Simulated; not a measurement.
Reaction (isomerisation): `[CH3][Zn][CH2]S` → `CS[CH2][ZnH]`

Computed with an electronic-structure code on PBE0-D4/def2-TZVP structures; ΔE is electronic, products minus reactants. CCSD(T)/CBS is the MP2 limit (def2-TZVPP, def2-QZVPP) plus CCSD(T) − MP2 in def2-TZVPP, frozen cores. Functionals use def2-TZVPP. Scalar relativity is left out up to krypton. Each species was taken in one conformer, which may not be the lowest.

```json
{"level": "r2SCAN", "ΔE (kJ/mol)": "31.4"}
{"level": "MP2/CBS(def2)", "ΔE (kJ/mol)": "37.7"}
```

Q: What does CCSD(T)/CBS give? (Estimate.)

A: Computed: +35.0 kJ/mol. The listed levels differ from it by -3.6, 2.7 kJ/mol.

Largest T1 diagnostic among the species: 0.014.

In def2-TZVPP, CCSD(T) changes the Hartree–Fock value by +7.5 kJ/mol (the triples alone add −0.3 kJ/mol) and MP2 by +10.1 kJ/mol. The D4 term adds −6.1 kJ/mol with B3LYP and −3.1 kJ/mol with PBE0; it sums over pairs of atoms, weighted by their polarisabilities, and B3LYP, whose exchange is more repulsive, gets the larger term.

B3LYP here is the variant with VWN-RPA as its local correlation; programs differ in this.

Wall times of runs on species here (10 atoms): PBE0-D4/def2-TZVPP single point (2 runs), 3 to 3.2 s each; PBE0-D4/def2-TZVP relaxation (2 runs), 22 to 25 s each; PBE0-D4/def2-TZVP vibrational analysis, 92 s. They ran on 4 threads of AMD EPYC 7B13 or Arm Neoverse V2 (where recorded). Some hosts were shared, and the program was a development build.
